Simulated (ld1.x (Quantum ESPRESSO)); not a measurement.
## Logarithmic derivatives: einsteinium (Es), ultrasoft

```
Element                 : Es
Generator               : ld1.x (Quantum ESPRESSO) 7.5
Type                    : ultrasoft
Functional              : PBEsol
Relativity              : scalar-relativistic
Frozen core             : [Xe] 4f14 5d10 6s2
Valence charge          : 19
Reference configuration : 5f10 6p6 6d1 7s2 7p0
Partial waves           : 7s (bound): rcut 2.85, rcutus 3.40 bohr; 7s channel at 0.05 Ry: rcut 2.85, rcutus 3.40 bohr; 6p (bound): rcut 2.10, rcutus 2.45 bohr; 7p (bound, empty): rcut 2.10, rcutus 2.45 bohr; 6d (bound): rcut 2.25, rcutus 3.05 bohr; 6d channel at 0.95 Ry: rcut 2.25, rcutus 3.05 bohr; 5f (bound): rcut 1.05, rcutus 1.15 bohr; 5f channel at 1.3 Ry: rcut 1.05, rcutus 1.15 bohr
Local potential         : all-electron potential smoothed inside 1.80 bohr (lloc = -1)
Core correction         : Bessel-smoothed model core inside 0.55 bohr
Augmentation charge     : PSQ, radius 1.05 bohr
```

The phase is arctan(r·u′/u) with u = r·R(r), unwrapped; energies in Ry, scanned from -4 to 5 Ry. A pole is an energy at which the radial function vanishes at the test radius. The pseudo phase is shifted by a multiple of π to meet the all-electron one at the reference energy, and phase errors are pseudo minus all-electron; the curves can meet again beyond the range given. Levels narrower than the energy grid can be missing from the lists of poles.

Problem. For each channel, where are the poles, and over which energies does the pseudopotential scatter like the atom?

Solution.

```csv
channel,radius (bohr),reference energy (Ry),"poles, all-electron","poles, pseudo",unbroken range about the reference energy with phases within 0.05 rad,phase error 1 Ry above the reference energy (rad)
s,3.71,-0.35,0.50,"0.50, 2.87",below 1.8,-0.000
p,3.71,-0.08,"-2.01, 1.69","-2.01, 1.66",below 3.0,-0.002
d,3.71,-0.13,"0.23, 3.55","0.23, 3.50",below 4.8,+0.000
f,3.71,-0.66,"-0.65, 2.31","-0.65, 2.31",the whole range,+0.000
```

Note: ghost state, extra bound levels that the all-electron valence spectrum of the same l lacks: s at -1018.2 eV (p not tested). A true bound ghost makes a file unfit for plane-wave use. Its overlap operator is not positive definite in a basis up to 400 Ry (lowest eigenvalue p -0.07), so the file is unfit for use: the generalised eigenproblem breaks down once the basis is large enough, and its test numbers describe a broken file.

Phases in the p channel:

| E (Ry) | all-electron | pseudo |
| --- | --- | --- |
| -4.00 | 1.427 | 1.427 |
| -3.76 | 1.422 | 1.422 |
| -3.52 | 1.416 | 1.416 |
| -3.28 | 1.409 | 1.409 |
| -3.04 | 1.401 | 1.401 |
| -2.80 | 1.391 | 1.391 |
| -2.56 | 1.377 | 1.377 |
| -2.32 | 1.351 | 1.351 |
| -2.08 | 1.037 | 1.037 |
| -1.84 | -1.744 | -1.744 |
| -1.60 | -1.783 | -1.783 |
| -1.36 | -1.812 | -1.812 |
| -1.12 | -1.845 | -1.845 |
| -0.88 | -1.888 | -1.888 |
| -0.64 | -1.952 | -1.952 |
| -0.40 | -2.058 | -2.059 |
| -0.16 | -2.271 | -2.271 |
| 0.08 | -2.796 | -2.796 |
| 0.32 | -3.727 | -3.728 |
| 0.56 | -4.249 | -4.251 |
| 0.80 | -4.462 | -4.464 |
| 1.04 | -4.571 | -4.573 |
| 1.28 | -4.638 | -4.641 |
| 1.52 | -4.686 | -4.689 |
| 1.76 | -4.723 | -4.728 |
| 2.00 | -4.757 | -4.763 |
| 2.24 | -4.788 | -4.797 |
| 2.48 | -4.822 | -4.836 |
| 2.72 | -4.861 | -4.884 |
| 2.96 | -4.911 | -4.953 |
| 3.20 | -4.986 | -5.074 |
| 3.44 | -5.118 | -5.361 |
| 3.68 | -5.419 | -6.271 |
| 3.92 | -6.260 | -7.220 |
| 4.16 | -7.145 | -7.520 |
| 4.40 | -7.466 | -7.643 |
| 4.64 | -7.602 | -7.710 |
| 4.88 | -7.676 | -7.753 |

Cost: the calculation behind this took 3.2 s (wall time) on one thread (processor not recorded).
